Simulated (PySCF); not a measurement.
Spectrum to structure. Computed with TDDFT PBE0/def2-SVPD, vertical, gas phase, core orbitals frozen in the response (PySCF 2.14.0, density-fitted response routines). Geometries: GFN2-xTB, one conformer each. Relativistic effects are left out although some hold elements past zinc.

| state | λ (nm) | f |
| --- | --- | --- |
| S1 | 209.1 | 0.023 |
| S2 | 204.7 | 0.0056 |
| S3 | 201.9 | 0.019 |
| S4 | 198.4 | 0.014 |
| S5 | 195.8 | 0.028 |
| S6 | 190.0 | 0.0022 |

Triplets computed (Tamm–Dancoff): 5.01, 5.41 eV.

Problem. Which candidate is it?
A. `CC#[C][GeH2][SiH2][SiH3]`
B. `S(CC)[SiH2]C#C`
C. `C=C[C@@H]1C[Si@@H]1S`

Solution. A. Its S1, at 5.93 eV, is the highest among the candidates; the nearest of the others has S1 at 5.06 eV. S1 is HOMO→LUMO (54%), HOMO→LUMO+4 (10%). Löwdin shares by element: HOMO carbon 63% or more, germanium 9%, silicon 9% or more (atoms not listed hold the other 19%); LUMO silicon 42%, germanium 22%, hydrogen 11% or more (atoms not listed hold the other 24%). At the same level the other candidates give, for their lowest levels:
- `C#C[SiH2]SCC`: 246 nm (f 0.012); 218 nm (f 0.004); 214 nm (f 0.004); 206 nm (f 0.005); 197 nm (f 0.015); T1 4.75 eV; HOMO -6.85, LUMO -0.57 eV
- `C=C[C@@H]1C[Si@@H]1S`: 245 nm (f 0.106); 234 nm (f 0.050); 219 nm (f 0.017); 208 nm (f 0.009); 205 nm (f 0.032); T1 3.82 eV; HOMO -6.35, LUMO -0.37 eV

Shape of the structure used: `[CH3:1][C:2]#[C:3][GeH2:4][SiH2:5][SiH3:6]`: C3–Ge4–Si5–Si6 52°.

Timing: 3 timed runs behind this (TDDFT PBE0/def2-SVPD; inputs of 14 to 16 atoms) took 21 to 45 s of wall time each, on one thread of Arm Neoverse V2. The hosts were shared with other jobs, which can slow a run.
